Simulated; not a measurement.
Reactions of `[SiH3]C=C[SiH3]`.

Gas-phase electronic energies from the program, PBE0-D4/def2-TZVP geometries. CCSD(T)/CBS is the MP2 limit (def2-TZVPP, def2-QZVPP) plus CCSD(T) − MP2 in def2-TZVPP, frozen cores. This one scheme is used for every species. Double bonds are as drawn, so ΔE can hold a change between cis and trans. Functionals use def2-TZVPP. def2 core potentials past Kr. For Ge, I, Mg outer-core shells are correlated without core-valence functions, which leaves a few kJ/mol of doubt a bond. Scalar relativity is left out up to krypton. Each species was taken in one conformer, which may not be the lowest.

| reaction | MP2/CBS(def2) (kJ/mol) | ωB97M-V (kJ/mol) | r2SCAN-D4 (kJ/mol) | PBE-D4 (kJ/mol) | CCSD(T)/CBS(def2) (kJ/mol) |
| --- | --- | --- | --- | --- | --- |
| `[SiH3]/C=C/[SiH3]` + `C=NC=O` → `O=C/N=C\[SiH3]` + `C=C[SiH3]` | 12 | 9 | 9 | 9 | 10 |
| `[SiH3]/C=C/[SiH3]` + `NC(=O)S` → `O=C(S)N[SiH3]` + `C=C[SiH3]` | -57 | -54 | -50 | -43 | -56 |
| `[SiH3]/C=C/[SiH3]` + `C=[CH][GeH3]` → `C=[CH][GeH2][SiH3]` + `C=C[SiH3]` | -16 | -17 | -21 | -25 | -19 |
| `[SiH3]/C=C/[SiH3]` + `BO` → `BO[SiH3]` + `C=C[SiH3]` | -83 | -81 | -78 | -65 | -82 |
| `[SiH3]/C=C/[SiH3]` + `C#C[SiH2]S` → `C#C[SiH2]S[SiH3]` + `C=C[SiH3]` | -72 | -66 | -68 | -66 | -67 |
| `[SiH3]/C=C/[SiH3]` + `CNCS` → `CNCS[SiH3]` + `C=C[SiH3]` | -72 | -67 | -75 | -73 | -68 |
| `[SiH3]/C=C/[SiH3]` + HI → `[SiH3]/C=C/I` + SiH₄ | 26 | 38 | 33 | 30 | 32 |
| `[SiH3]/C=C/[SiH3]` + `[CH3][Mg][OH]` → `[CH3][Mg][O][SiH3]` + `C=C[SiH3]` | -125 | -122 | -122 | -109 | -126 |
| `[SiH3]/C=C/[SiH3]` + `OBCl` → `[SiH3]OBCl` + `C=C[SiH3]` | -87 | -84 | -82 | -69 | -86 |
| `[SiH3]/C=C/[SiH3]` + `F[SiH2][SiH](F)F` → `F[SiH2][SiH3]` + `F[SiH](F)/C=C\[SiH3]` | -19 | -22 | -23 | -21 | -21 |

Largest T1 diagnostic: 0.017, for `O=C/N=C\[SiH3]`.

Wall-clock times of runs on species here (2 to 14 atoms): PBE-D4/def2-TZVPP single point (24 runs), 0.4 to 3.8 s each on 2 to 4 threads, plus one NVIDIA H100 GPU for one of the runs; PBE0-D4/def2-TZVP vibrational analysis (18 runs), 3.6 s to 3.2 min each on 2 to 4 threads, plus one NVIDIA H100 GPU for one of the runs. They ran on various AMD EPYC, Arm Neoverse and Intel Xeon processors (where recorded). Some hosts and some GPUs were shared, and the program was a development build.
